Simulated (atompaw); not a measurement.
**Building the PAW (atompaw) potential for Hf (Z = 72) (PBE, scalar-relativistic).**

atompaw 4.2.0.5 input, output lines left out:

```
Hf 72
GGA-PBE scalarrelativistic loggrid 2001 logderivrange -5 5 251
6 6 5 4 0 0
6 1 0
5 2 2
0 0 0
c
c
c
c
c
v
c
c
c
v
v
c
c
v
c
2
3.00 2.90 2.40 2.90
y
2.75
n
n
y
1.05
n
custom polynom vanderbiltortho sinc
bessel
3.00
3.00
2.00
1.80
3.00
3.00
```

All-electron outer shells of the reference configuration (PBE, scalar-relativistic, ld1.x):

```
shell  level (eV)  outermost node (bohr)  outermost maximum (bohr)
   5s      -67.02                   0.55                      1.01
   5p      -35.57                   0.60                      1.16
   4f      -16.83                      –                      0.45
   6s       -5.11                   1.37                      2.89
   5d       -2.69                   0.67                      1.69
   6p       -1.40                   1.66                      4.05
```

Results:

```json
{
  "Cutoffs needed": "21 Ry and 35 Ry (the cutoffs (Ry, on a coarse ladder) from which the occupation-weighted sum of valence levels, in a spherical-Bessel basis at the reference potential, stays within 10 and 1 mRy of its value at 400 Ry)",
  "Ghost test": "no extra level below or beside the all-electron valence levels (s, p, d, f tested) (spherical-Bessel basis up to 400 Ry, 20 bohr box)",
  "Lowest eigenvalue of the overlap operator": "0.05 (s channel)",
  "Overlap eigenvalues printed by atompaw (projector basis)": "0.0121, 1.3, 2.3, 12.3, 87.6, 92.2",
  "Share of each valence orbital outside the PAW sphere": "6s 60 %, 5p 1 %, 6p 88 %, 5d 27 %"
}
```

Generation and tests took about 18 s on one core of a shared server CPU.
